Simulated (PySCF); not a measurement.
Two species compared at the same levels of theory.

First species: C4H4F3NO.
SMILES: `N#CC[C@H](O)C(F)(F)F`

Second species: C5H5NO.
Numbering: `[OH:1][c:2]1[cH:3][cH:4][cH:5][n:6][cH:7]1` (hydrogens: H8 on O1; H9 on C3; H10 on C4; H11 on C5; H12 on C7)

Levels: PBE0/pcSseg-1 for dipole moment, HOMO energy, LUMO energy and HOMO–LUMO gap; GFN2-xTB for rotational constant A and rotational constant C. Geometries: GFN2-xTB. Each structure is a single optimised conformer of the isolated species, non-relativistic unless stated; the electronic structure was computed with PySCF and density fitting.

The conformers computed, where there is a choice (atom-mapped SMILES and torsion angles):
- `[N:1]#[C:2][CH2:3][C@H:4]([OH:5])[C:6]([F:7])([F:8])[F:9]`: C2–C3–C4–O5 -171°, C3–C4–C6–F7 50°, H–O5–C4–C3 -175°
- `[OH:1][c:2]1[cH:3][cH:4][cH:5][n:6][cH:7]1`: H–O1–C2–C3 180°

Which of the two has the higher rotational constant A, and by how much?

The second: 5.906 GHz against 2.421 GHz, a difference of 3.485 GHz.

Which of the two has the higher dipole moment, and by how much?

The first: 3.81 D against 1.30 D, a difference of 2.51 D.

Which has the higher HOMO energy?

The second: -6.99 eV against -9.31 eV, a difference of 2.32 eV.

Which has the higher LUMO energy?

The first: 0.53 eV against -0.78 eV, a difference of 1.31 eV.

Which has the higher HOMO–LUMO gap?

The first: 9.84 eV against 6.21 eV, a difference of 3.63 eV.

Which has the higher rotational constant C?

The second: 1.859 GHz against 1.044 GHz, a difference of 0.815 GHz.

On the first: The dipole matches unit charges of opposite sign 0.79 Å apart (1 e·Å = 4.8032 D).

On the second: The dipole matches unit charges of opposite sign 0.27 Å apart (1 e·Å = 4.8032 D).

Of two timed runs behind this (PBE0/pcSseg-1 NMR shielding; inputs of 12 to 13 atoms), the shorter took 16 s of wall time and the longer 40 s, on one thread (processor not recorded).
